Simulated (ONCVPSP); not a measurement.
Which change was made? (U, ONCV)

- Element: U
- Generator: ONCVPSP 4.0.1
- Type: optimised norm-conserving Vanderbilt (ONCV)
- Functional: PBE
- Relativity: scalar-relativistic
- Frozen core: [Xe] 4f14 5d10
- Valence charge: 14
- Reference configuration: 5f3 6s2 6p6 6d1 (charge +2)
- Partial waves: 6s: rc 1.75 bohr, ncon 5, nbas 9, qcut 2.9 1/bohr, 3 projectors, debl 2 Ha; 6p: rc 1.85 bohr, ncon 4, nbas 7, qcut 5.2 1/bohr, 2 projectors, debl 0.9 Ha; 6d: rc 2.60 bohr, ncon 4, nbas 8, qcut 3.2 1/bohr, 3 projectors, debl 2.7 Ha; 5f: rc 1.95 bohr, ncon 3, nbas 7, qcut 8.2 1/bohr, 2 projectors, debl 3.4 Ha
- Local potential: polynomial inside 1.15 bohr (lpopt 5, dvloc0 1 Ha)
- Core correction: Teter function, fcfact 3.5, rcfact 1.55

In the s channel the program set the typed energies aside and used -2.240, 0.250, 2.250 Ha. In the p channel the program set the typed energies aside and used -1.333, 0.250 Ha.

Cutoffs, loose and tight: the cutoffs (Ha) at which the residual kinetic energy of the hardest occupied pseudo-wave falls to 1 and 0.1 mHa per electron. They do not see the model core or the augmentation charge, which bear on the density cutoff. Test errors are all-electron minus pseudo excitation energies from the reference, over the configurations 5f3 6s2 6p6 6d1 7s2; 5f3 6s2 6p6 6d1 7s1; 5f3 6s2 6p6 6d0; 5f3 6s2 6p6 6d1.5 7s1.5; variants that change the core or the reference have their own tests. The largest error is taken over the tests solved by every variant that gives reliable tests at all, those not shown here included: 5f3 6s2 6p6 6d1 7s1; 5f3 6s2 6p6 6d1 7s2; 5f3 6s2 6p6 6d1.5 7s1.5.

The base gives: outcome: generated, projector energies reset by the program; cutoff, loose: 71 Ha; cutoff, tight: 79 Ha; bound ghosts: p, s; GHOST(+) flags above zero: s, d; largest test error (meV): +1.8.

(1) After one change the result is: outcome: generated, projector energies reset by the program; cutoff, loose: 74 Ha; cutoff, tight: 96 Ha; bound ghosts: s, p; GHOST(+) flags above zero: s, p, d, f; largest test error (meV): +2.4. Which change was it?
A. all radii but the core radius scaled by about 0.93 (s 1.62, p 1.72, d 2.40, f 1.80 bohr); local potential polynomial inside 1.06 bohr (lpopt 5, dvloc0 1 Ha)
B. all radii but the core radius scaled by about 1.24 (s 2.18, p 2.30, d 3.24, f 2.42 bohr); local potential polynomial inside 1.44 bohr (lpopt 5, dvloc0 1 Ha)
C. all radii but the core radius scaled by about 0.79 (s 1.38, p 1.46, d 2.04, f 1.54 bohr); local potential polynomial inside 0.90 bohr (lpopt 5, dvloc0 1 Ha)
D. all radii but the core radius scaled by about 1.07 (s 1.88, p 1.98, d 2.78, f 2.08 bohr); local potential polynomial inside 1.24 bohr (lpopt 5, dvloc0 1 Ha)

Answers

(1) C. The others give: all radii but the core radius scaled by about 1.07 (s 1.88, p 1.98, d 2.78, f 2.08 bohr); local potential polynomial inside 1.24 bohr (lpopt 5, dvloc0 1 Ha) → outcome: generated, projector energies reset by the program; cutoff, loose: 61 Ha; cutoff, tight: 69 Ha; bound ghosts: none; GHOST(+) flags above zero: s, p, d; largest test error (meV): +1.5 | all radii but the core radius scaled by about 1.24 (s 2.18, p 2.30, d 3.24, f 2.42 bohr); local potential polynomial inside 1.44 bohr (lpopt 5, dvloc0 1 Ha) → outcome: generated, projector energies reset by the program; cutoff, loose: 43 Ha; cutoff, tight: 50 Ha; bound ghosts: none; GHOST(+) flags above zero: s, p; largest test error (meV): -5.9 | all radii but the core radius scaled by about 0.93 (s 1.62, p 1.72, d 2.40, f 1.80 bohr); local potential polynomial inside 1.06 bohr (lpopt 5, dvloc0 1 Ha) → outcome: generated, projector energies reset by the program; cutoff, loose: 81 Ha; cutoff, tight: 91 Ha; bound ghosts: s, p, f; GHOST(+) flags above zero: d; largest test error (meV): +2.3.

Time and hardware: 5 timed runs behind this took 5.8 to 6.1 s of wall time each (median 5.9 s), on one thread (processor not recorded).
